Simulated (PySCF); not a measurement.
**The second ionisation energy along the noble gases**

All values are computed (PySCF 2.14, energy differences of UHF-based or UKS calculations, no spin-orbit coupling). Values in eV. The last column holds reference values (NIST; (s) semi-empirical, (t) theoretical, else measured). Unmarked ones compare directly (S terms, centres of terms, or small fine structure); those marked * lie between the lowest fine-structure levels and include a spin-orbit shift.

```
                               element                                   configurations     LDA     PBE    PBE0  r2SCAN  SCS-MP2 (valence)  CCSD (valence)           reference
    He (aug-cc-pVQZ, non-relativistic)                               1s1 → no electrons  52.832  54.249  54.329  54.422                n/a             n/a          54.418 (t)
    Ne (aug-cc-pVQZ, non-relativistic)                      [He] 2s2 2p5 → [He] 2s2 2p4  41.442  41.142  41.005  41.133             40.901          40.816            40.963 *
Ar (aug-cc-pV(Q+d)Z, non-relativistic)                      [Ne] 3s2 3p5 → [Ne] 3s2 3p4  27.833  27.597  27.610  27.668             27.515          27.478            27.630 *
Kr (aug-cc-pVQZ-PP with ECP10MDF, ECP)            [Ar] 3d10 4s2 4p5 → [Ar] 3d10 4s2 4p4  24.551  24.247  24.300  24.397             24.221          24.223            24.360 *
Xe (aug-cc-pVQZ-PP with ECP28MDF, ECP)            [Kr] 4d10 5s2 5p5 → [Kr] 4d10 5s2 5p4  21.369  21.052  21.101  21.120             20.952          20.971        20.975 (s) *
Rn (aug-cc-pVQZ-PP with ECP60MDF, ECP)  [Xe] 4f14 5d10 6s2 6p5 → [Xe] 4f14 5d10 6s2 6p4  20.162  19.818  19.857  19.814             19.667          19.693  18.99 ± 0.06 (t) *
```

For a one-electron ion UHF is exact up to the basis, with infinite nuclear mass and no QED.

For Rn a determinant mixes LS terms or the coupling is close to jj, so these rows are model values.

"Valence" correlates the outer s and p shells and, in groups 3 to 12 and the f block, the outer d or f shell, open or full, or the next shell where the ion has no valence electron left; the wider scheme adds the next inner shell.
